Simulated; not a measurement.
Values are calculated unless marked as measured or tabulated.
Mn+, 24 electrons, occupied as [Ar] 3d5 4s1 (the NIST ground configuration). Code: a radial shooting solver on a logarithmic mesh with Libxc functionals. Model: scalar-relativistic Kohn-Sham, PBE, spin-polarised, spherical densities, finite nucleus; open shells are filled with parallel spins first; Fermi nuclear charge, rms radius 3.7057 fm.

Radial electron density D(r) = 4 pi r^2 rho(r):

```
   r/bohr * D(r) (the largest magnitude, 32.6, reaches the edge; | marks zero)
 0.003913 |  *
 0.005136 |    *
 0.006688 |       *
 0.008778 |           *
  0.01143 |                *
  0.01488 |                        *
  0.01954 |                                *
  0.02544 |                                         *
  0.03312 |                                               *
  0.04348 |                                                  *
  0.05661 |                                               *
  0.07372 |                                         *
  0.09676 |                                      *
    0.126 |                                           *
   0.1654 |                                                     *
   0.2153 |                                                      *
   0.2804 |                                          *
   0.3681 |                        *
   0.4793 |                   *
   0.6241 |                       *
   0.8191 |                       *
    1.067 |                *
    1.389 |       *
    1.823 |   *
    2.374 | *
    3.116 |*
    4.057 *
    5.283 *
    6.934 *
```

D(r) has 3 maxima, at r = 0.0421, 0.196, 0.732 bohr, and minima at 0.0937, 0.468 bohr, inside which lie 2.13, 10.60 electrons.

The run behind this took 0.18 s of wall time on one thread (processor not recorded).
